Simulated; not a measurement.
`C[SiH2][SiH2][SeH]` + `BN` → `BN[SiH2]C` + `[SiH3][SeH]`  (cleavage of the Si–Si bond)

Program: an electronic-structure code. Geometries: PBE0-D4/def2-TZVP. ΔE: electronic, gas phase. CCSD(T)/CBS adds triple-zeta CCSD(T) − MP2 to the extrapolated MP2 energy (def2 sets, frozen cores). This one scheme is used for every species. Functionals use def2-TZVPP. B3LYP here is the variant with VWN-RPA as its local correlation; programs differ in this. For Se outer-core shells are correlated without core-valence functions, which leaves a few kJ/mol of doubt a bond. Scalar relativity is left out up to krypton. One conformer a species, not always the lowest.

`C[SiH2][SiH2][SeH]`:

```xyz
12

C    -1.085    0.020   -1.506
Si   -0.990    0.045    0.364
Si    1.172    0.601    1.058
Se    2.648   -0.914    0.171
H    -0.900    1.016   -1.915
H    -2.071   -0.310   -1.841
H    -0.334   -0.660   -1.914
H    -1.296   -1.303    0.924
H    -1.974    1.007    0.938
H     1.628    1.898    0.489
H     1.302    0.670    2.539
H     1.901   -2.068    0.692
```

`BN`:

```xyz
6

B    -0.232    0.410   -0.494
N     0.238   -0.422    0.508
H    -1.260    0.135   -1.042
H     0.402    1.383   -0.786
H     1.093   -0.252    1.010
H    -0.242   -1.254    0.804
```

`BN[SiH2]C`:

Z-matrix (Å, degrees):
```
Si
N 1 1.750
C 1 1.864 2 111.8
H 1 1.489 2 108.3 3 -120.2
H 1 1.483 2 106.7 3 121.6
B 2 1.397 1 126.8 3 -107.1
H 2 1.011 1 116.6 3 72.0
H 3 1.093 1 110.5 2 -178.9
H 3 1.092 1 110.8 2 61.1
H 3 1.093 1 111.1 2 -59.1
H 6 1.199 2 119.8 1 179.0
H 6 1.198 2 119.0 1 -0.9
```

`[SiH3][SeH]`:

Cartesian coordinates in Å:
```
Si 0.256 0.450 -0.252
Se -1.158 -0.621 1.179
H 1.673 0.104 0.024
H 0.029 1.894 -0.002
H -0.056 0.125 -1.666
H -0.744 -1.952 0.716
```

```tsv
level	ΔE (kJ/mol)	difference from CCSD(T)/CBS
PBE-D4	-16.0	22.5
r2SCAN-D4	-30.8	7.7
B3LYP-D4	-34.2	4.3
ωB97M-V	-40.8	-2.3
r2SCAN	-31.7	6.8
PBE0	-25.1	13.4
HF/def2-TZVPP	-58.5	-20.0
SCS-MP2/def2-TZVPP	-48.0	-9.5
CCSD(T)/def2-TZVPP	-39.1	-0.6
CCSD/CBS(def2)	-41.4	-2.9
CCSD(T)/CBS	-38.5	0
```

Largest T1 diagnostic among the species: 0.012.

From PBE to PBE0 (25 % exact exchange), in def2-TZVPP and without D4, ΔE moves by −6.3 kJ/mol. The D4 term adds +4.6 kJ/mol with B3LYP and +2.9 kJ/mol with PBE0; it sums over pairs of atoms, weighted by their polarisabilities, and B3LYP, whose exchange is more repulsive, gets the larger term. In def2-TZVPP, CCSD(T) changes the Hartree–Fock value by +19.4 kJ/mol (the triples alone add +2.9 kJ/mol) and MP2 changes it by +14.4 kJ/mol.

CCSD(T)/CBS has its own doubt, a few kJ/mol and more with outer-core shells, so smaller differences from it don't rank the levels.

Wall times of runs on species here (6 to 12 atoms): PBE-D4/def2-TZVPP single point (4 runs), 0.7 to 4.6 s each on 2 to 4 threads; r2SCAN-D4/def2-TZVPP single point (4 runs), 1.1 to 8 s each on 2 to 4 threads; B3LYP-D4/def2-TZVPP single point (4 runs), 0.8 to 7.5 s each on 2 to 4 threads; wB97M-V/def2-TZVPP single point (4 runs), 2.2 to 15 s each on 2 to 4 threads; CCSD(T)/def2-TZVPP single point (4 runs), 2.1 to 85 s each on 2 to 4 threads, plus one NVIDIA H100 GPU for one of the runs; PBE0-D4/def2-TZVP vibrational analysis (3 runs), 9 s to 3.8 min each on 2 threads. The processor was AMD EPYC 9R45 (where recorded). Some hosts and some GPUs were shared, and the program was a development build.
